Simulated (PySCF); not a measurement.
BCl₂, charge +1, multiplicity 1. Atoms are numbered in the order given.

```xyz
3

Cl     0.0000     0.0000     1.6135
B      0.0000     0.0000     0.0000
Cl     0.0000     0.0000    -1.6135
```
Charge +1, spin multiplicity 1.

Geometry: B3LYP-D3(BJ)/def2-TZVP. The spin state was assumed, not searched. The isomer is the one that the SMILES or the coordinates give; other isomers of the formula were not compared.

All values below come from PBE/def2-TZVPD (PySCF).

Mulliken values depend strongly on the basis, most of all with diffuse functions as here. ESP charges are fitted to the potential on shells at 1.4 to 2.0 van der Waals radii. Atomic charges (e):

| atom | meta-Löwdin | Mulliken | IAO | ESP fit |
|---|---|---|---|---|
| Cl1 | 0.38 | 0.13 | 0.36 | [?] |
| B2 | 0.23 | 0.74 | 0.27 | [?] |
| Cl3 | 0.38 | 0.13 | 0.36 | [?] |

Complete the blanks. (The exact figures need the calculation; the answer reports its results.)


- Cl1, ESP fit: 0.47
- B2, ESP fit: 0.05
- Cl3, ESP fit: 0.47
